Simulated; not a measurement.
Values are calculated unless marked as measured or tabulated.
Species: Hs IV. Configuration: [Rn] 5f14 6d3.75 7s1 6f0.25 (fractional occupations, a model configuration).

Code: a radial shooting solver on a logarithmic mesh with Libxc functionals. Model: scalar-relativistic Kohn-Sham, PBEsol, spin-unpolarised, spherical densities, finite nucleus; Fermi nuclear charge, rms radius 5.97 fm (estimated from 0.836 A^(1/3) + 0.57 fm).

Energy parts (eV):
part                       energy
total                 -1156845.87
kinetic                1485522.46
electron-nucleus      -3039086.88
Hartree                 413748.58
exchange-correlation    -17030.04

Orbitals (lengths in bohr, moments of r in powers of bohr):
| orbital | occ. | eigenvalue (eV) | <1/r> |
|---|---|---|---|
| 1s | 2 | -174104.7 | 170.5 |
| 2s | 2 | -34840.10 | 40.29 |
| 2p | 6 | -26858.49 | 29.84 |
| 3s | 2 | -9260.462 | 14.50 |
| 3p | 6 | -7118.397 | 11.65 |
| 3d | 10 | -5712.574 | 10.55 |
| 4s | 2 | -2607.812 | 6.351 |
| 4p | 6 | -1913.425 | 5.267 |
| 4d | 10 | -1378.029 | 4.726 |
| 4f | 14 | -865.5270 | 4.376 |
| 5s | 2 | -671.4638 | 2.992 |
| 5p | 6 | -442.8567 | 2.479 |
| 5d | 10 | -251.6977 | 2.105 |
| 5f | 14 | -76.4194 | 1.631 |
| 6s | 2 | -138.0874 | 1.323 |
| 6p | 6 | -79.9942 | 1.023 |
| 6d | 3.75 | -35.2209 | 0.7101 |
| 6f | 0.25 | -11.2828 | 0.3065 |
| 7s | 1 | -34.3004 | 0.5402 |

The highest occupied level is 6f at -11.283 eV. Summed over all electrons, <r^2> = 58.25 bohr^2, which gives a Langevin (diamagnetic) susceptibility term of -46.1 x 10^-6 cm^3/mol. The density falls to 0.001 e/bohr^3 at r = 3.89 bohr. The electron density at the nucleus is 2.816e+07 e/bohr^3 (large components only).

Time and hardware: the run behind this needed 0.22 s on one thread (processor not recorded).
